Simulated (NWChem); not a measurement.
|  | SMILES | formula | geometry optimised at |
|---|---|---|---|
| A | C#CC=C | C4H4 | B3LYP/6-31G* (spherical d) |
| B | C(=C)(C#C)F | C4H3F | B3LYP/6-31G* (spherical d) |
| C | C(#C)C(Br)=C | C4H3Br | B3LYP/6-31G* (spherical d) |
| D | [Cl][Ti]([Cl])([Cl])[Cl] | TiCl4 | PBE0/def2-SVP |

Problem. Rank by lowest singlet excitation energy, lowest first, as NWChem gives it at PBE0/def2-SVPD, TDA.

Solution. D (4.22 eV), C (4.87 eV), A (5.29 eV), B (5.67 eV)
